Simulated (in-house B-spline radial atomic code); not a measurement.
Ionisation energies with and without relativity, with size and susceptibility from the Dirac run. Dirac energy differences include first-order Breit, QED and recoil terms. NIST's values go from ground level to ground level; the uncertainty of those that are theory runs from under 0.1 % in few-electron ions to several per cent in heavy many-electron ones. Computed with a B-spline radial code for spherical atoms: non-relativistic Hartree-Fock and Dirac-Hartree-Fock, averages of the configuration (point nuclei without relativity, finite nuclei with it).

For ions that NIST doesn't list, the configuration is carried over from the isoelectronic series.

```
 ion           configuration     configuration after  ionisation non-relativistic (eV)  ionisation Dirac Breit and QED (eV)  tabulated value (eV)    tabulated kind  radius at density 0.001 (bohr)  diamagnetic susceptibility (10⁻⁶ cm³/mol)
 P5+            [He] 2s2 2p6            [He] 2s2 2p5                            219.15                               219.15                220.43    semi-empirical                           1.624                                    -1.8646
Ga5+                [Ar] 3d8                [Ar] 3d7                            113.64                               112.98                 112.7  tabulated theory                           2.183                                    -7.3277
Rb5+       [Ar] 3d10 4s2 4p2       [Ar] 3d10 4s2 4p1                                 ?                                    ?                     ?  tabulated theory                               ?                                          ?
Fr5+  [Xe] 4f14 5d10 6s2 6p2  [Xe] 4f14 5d10 6s2 6p1                             61.64                                63.46                    67  tabulated theory                           3.395                                     -30.78
Cm5+                [Rn] 5f5                [Rn] 5f4                                 ?                                    ?                     ?  tabulated theory                               ?                                          ?
Bk5+                [Rn] 5f6                [Rn] 5f5                             81.08                                70.61                  70.1  tabulated theory                           3.135                                    -33.652
Fm5+                [Rn] 5f9                [Rn] 5f8                             87.65                                75.89                    74  tabulated theory                           3.044                                     -32.79
Db5+               [Rn] 5f14               [Rn] 5f13                             98.12                                83.89                    86  tabulated theory                           2.911                                    -31.242
Mc5+       [Rn] 5f14 6d9 7s1       [Rn] 5f14 6d7 7s2                                 -                                    -                     -                 -                           3.206                                    -37.906
```

Question: Fill in the row of Rb5+.

Answer: ionisation non-relativistic (eV): 81.37; ionisation Dirac Breit and QED (eV): 81.64; tabulated value (eV): 82.9; radius at density 0.001 (bohr): 2.874; diamagnetic susceptibility (10⁻⁶ cm³/mol): -11.871.

Question: Fill in the row of Cm5+.

Answer: ionisation non-relativistic (eV): 78.83; ionisation Dirac Breit and QED (eV): 68.75; tabulated value (eV): 69.1; radius at density 0.001 (bohr): 3.168; diamagnetic susceptibility (10⁻⁶ cm³/mol): -33.912.

Time and hardware: 35 timed runs behind this took 0.02 to 2.7 s of wall time each (median 0.73 s), on one thread (processor not recorded).
